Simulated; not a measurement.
**Which isomer of BGeHO gives these data?**

These gas-phase data were calculated for one isomer of BGeHO at PBE0-D3(BJ)/pcseg-1 (harmonic, unscaled wavenumbers; equilibrium rotational constants with average atomic masses):

| Property | Result |
| --- | --- |
| rotational constants | 36.94, 6.806, 5.747 GHz |
| all wavenumbers above 1500 cm⁻¹ | 2685 |
| dipole moment | 1.69 D (PBE0/def2-TZVPD) |

Candidates:

(1) `O=[B][GeH]`, a singlet
(2) `[BH]1[O][Ge]1`, a singlet

Problem. Which structure fits?

Solution. Candidate (2). The band at 2685 cm⁻¹ lies where the B–H stretch is expected; (1) has no mode between 2350 and 2900 cm⁻¹.

The same quantities for all candidates:

```
     rotational constants (GHz)  wavenumbers above 1500 cm⁻¹  dipole (D)  E above the lowest, PBE0-D3(BJ)/pcseg-1 (kcal/mol)
(1)         199.1, 3.039, 2.994                   1985, 1947        3.54                                                 0.0
(2)         36.94, 6.806, 5.747                         2686        1.69                                                 5.2
```

Each candidate is one conformer. Programs: an electronic-structure code.

Timing: 6 timed runs behind this (inputs of 4 atoms) took 4.5 to 28 s of wall time each (median 9.5 s), on one thread of Arm Neoverse V2. Launch command: `dft run input.yaml --threads 1 --pin off --max-ram 2610MiB --events-out events.jsonl --progress --plain --runs-dir runs`. The hosts were shared, so the times are rough. The program was a development build.
